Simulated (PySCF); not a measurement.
H4O4Ti, charge +1, quartet, geometry from GFN2-xTB of the parent state (such geometries of metal compounds can be far from the true shape) (a state made from the parent by changing its charge; the spin is typed, not shown lowest).

Here is a job for PySCF.
```python
from pyscf import gto, scf, dft

mol = gto.Mole()
mol.atom = '''
    Ti    0.00000000    0.00000000   -0.00000000
    O     1.24544225   -0.58253470   -1.05566096
    H     2.18594291   -0.38412089   -1.04907072
    O     0.70126705    0.27495552    1.56125498
    H     0.42784937    0.88996160    2.24752262
    O    -0.68322854    1.49335881   -0.55495166
    H    -1.41360157    1.63536595   -1.16350913
    O    -1.26348075   -1.18577963    0.04935764
    H    -1.20019071   -2.14120665   -0.03494277
'''
mol.basis = 'sto-3g'
mol.charge = 1
mol.spin = 3
mol.verbose = 4
mol.build()

mf = dft.UKS(mol)
mf.xc = 'b3lyp'
mf.kernel()
mf.analyze()
```

Question: Estimate the total energy that B3LYP/STO-3G (PySCF) returns for this input.

Answer: -1139.5524 Eh

Question: What is the computed <S^2> (B3LYP/STO-3G)?

Answer: 3.772

Question: What HOMO energy does B3LYP/STO-3G give?

Answer: -3.04 eV

Question: Give the number of basis functions at the level B3LYP/STO-3G.

Answer: 42

These values belong to the state on which the SCF converged, which isn't shown to be the lowest.
